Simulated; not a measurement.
Program: an electronic-structure code.

Input file:

```yaml
accuracy: low
crystal:
  lattice:
    - [6.42, 0.0, 0.0]
    - [-4.815, 8.339825, 0.0]
    - [0.0, 0.0, 5.21304]
  atoms:
    - { symbol: Mg, position: [-0.00247472, 0.04710422, 0.00030601] }
    - { symbol: Mg, position: [0.15354236, 0.26814166, 0.44020993] }
    - { symbol: Mg, position: [-0.04099121, 0.32686375, -0.04276847] }
    - { symbol: Mg, position: [0.21852078, 0.59382542, 0.45831903] }
    - { symbol: Mg, position: [-0.00381187, 0.64852111, -0.02170445] }
    - { symbol: Mg, position: [0.1474705, 0.88245657, 0.55546554] }
    - { symbol: Mg, position: [0.4608982, 0.0146202, 0.07524295] }
    - { symbol: Mg, position: [0.69149737, 0.21608209, 0.50406049] }
    - { symbol: Mg, position: [0.43017304, 0.33319339, -0.05042065] }
    - { symbol: Mg, position: [0.73656236, 0.50637443, 0.51922661] }
    - { symbol: Mg, position: [0.48218164, 0.63388506, -0.09741521] }
    - { symbol: Mg, position: [0.67438004, 0.95345613, 0.56034624] }
    - { symbol: Li, position: [0.7272094, 0.79039227, 0.29201427] }
basis:
  ecutwfc: 420.0
kpoints:
  mp_grid: { grid: [3, 2, 3] }
hamiltonian:
  xc: pbesol
scf:
  occupations: { method: fermi_dirac, width: 0.1 }
  lower_state_search: "off"
  max_iter: 56
md:
  timestep: 1
  n_steps: 25
  ensemble: nvt_langevin
  temperature: 30000.0
  initial_velocities: maxwell_boltzmann
  seed: 666119
  friction: 0.005
```

Run as:

```bash
$ dft run input.yaml --threads 2 --pin off --max-ram 5120MiB --backend cpu --events-out ev --progress --plain --runs-dir out
```

**Question.** Is this a sound run?

**Answer.** The starting temperature is far beyond what bonds survive. The program accepted the input, but its numbers aren't properties of this system. The run went to its last step.

```
md step     0: t =     0.00 fs  T = 27692.3 K  F+E_penalty+E_count = -23144.38671379 eV  E_kin = 46.533600 eV  (8 SCF iters)
md step     1: t =     1.00 fs  T = 26900.3 K  F+E_penalty+E_count = -23144.37127776 eV  E_kin = 45.202792 eV  (7 SCF iters)
md step     2: t =     2.00 fs  T = 26881.9 K  F+E_penalty+E_count = -23144.20823532 eV  E_kin = 45.171784 eV  (7 SCF iters)
md step     3: t =     3.00 fs  T = 27219.0 K  F+E_penalty+E_count = -23143.89439382 eV  E_kin = 45.738293 eV  (7 SCF iters)
md step     4: t =     4.00 fs  T = 26934.9 K  F+E_penalty+E_count = -23143.43040994 eV  E_kin = 45.260918 eV  (7 SCF iters)
md step     5: t =     5.00 fs  T = 27185.6 K  F+E_penalty+E_count = -23142.79499898 eV  E_kin = 45.682161 eV  (6 SCF iters)
md step     6: t =     6.00 fs  T = 27786.1 K  F+E_penalty+E_count = -23141.96339994 eV  E_kin = 46.691213 eV  (5 SCF iters)
md step     7: t =     7.00 fs  T = 27148.6 K  F+E_penalty+E_count = -23140.93363443 eV  E_kin = 45.619916 eV  (5 SCF iters)
md step     8: t =     8.00 fs  T = 25525.6 K  F+E_penalty+E_count = -23139.70310777 eV  E_kin = 42.892784 eV  (6 SCF iters)
md step     9: t =     9.00 fs  T = 24767.4 K  F+E_penalty+E_count = -23138.29323950 eV  E_kin = 41.618618 eV  (5 SCF iters)
md step    10: t =    10.00 fs  T = 24529.8 K  F+E_penalty+E_count = -23136.73886895 eV  E_kin = 41.219387 eV  (7 SCF iters)
md step    11: t =    11.00 fs  T = 24400.9 K  F+E_penalty+E_count = -23135.02997725 eV  E_kin = 41.002856 eV  (6 SCF iters)
md step    12: t =    12.00 fs  T = 23245.7 K  F+E_penalty+E_count = -23133.16390721 eV  E_kin = 39.061668 eV  (6 SCF iters)
md step    13: t =    13.00 fs  T = 21589.3 K  F+E_penalty+E_count = -23131.18281248 eV  E_kin = 36.278175 eV  (6 SCF iters)
md step    14: t =    14.00 fs  T = 21286.5 K  F+E_penalty+E_count = -23129.12068207 eV  E_kin = 35.769469 eV  (6 SCF iters)
md step    15: t =    15.00 fs  T = 19832.4 K  F+E_penalty+E_count = -23127.10064965 eV  E_kin = 33.325994 eV  (6 SCF iters)
md step    16: t =    16.00 fs  T = 18803.9 K  F+E_penalty+E_count = -23125.20523969 eV  E_kin = 31.597666 eV  (6 SCF iters)
md step    17: t =    17.00 fs  T = 19059.6 K  F+E_penalty+E_count = -23123.49233387 eV  E_kin = 32.027294 eV  (6 SCF iters)
md step    18: t =    18.00 fs  T = 17428.8 K  F+E_penalty+E_count = -23122.07479693 eV  E_kin = 29.287013 eV  (6 SCF iters)
md step    19: t =    19.00 fs  T = 17301.6 K  F+E_penalty+E_count = -23121.00136420 eV  E_kin = 29.073264 eV  (6 SCF iters)
md step    20: t =    20.00 fs  T = 15595.7 K  F+E_penalty+E_count = -23120.34732349 eV  E_kin = 26.206678 eV  (7 SCF iters)
md step    21: t =    21.00 fs  T = 14994.9 K  F+E_penalty+E_count = -23120.11890782 eV  E_kin = 25.197157 eV  (5 SCF iters)
md step    22: t =    22.00 fs  T = 15217.5 K  F+E_penalty+E_count = -23120.23766680 eV  E_kin = 25.571145 eV  (5 SCF iters)
md step    23: t =    23.00 fs  T = 15332.7 K  F+E_penalty+E_count = -23120.64053505 eV  E_kin = 25.764728 eV  (5 SCF iters)
md step    24: t =    24.00 fs  T = 16132.9 K  F+E_penalty+E_count = -23121.32688733 eV  E_kin = 27.109432 eV  (6 SCF iters)
md step    25: t =    25.00 fs  T = 16322.5 K  F+E_penalty+E_count = -23122.21486346 eV  E_kin = 27.427971 eV  (7 SCF iters)
```

The PBEsol dynamics run behind this (13 atoms in its input) took 2.7 min on 2 threads of Intel Xeon Platinum 8488C (Sapphire Rapids), with a peak memory of 0.79 GiB. The host was shared with other jobs. The program was a development build.
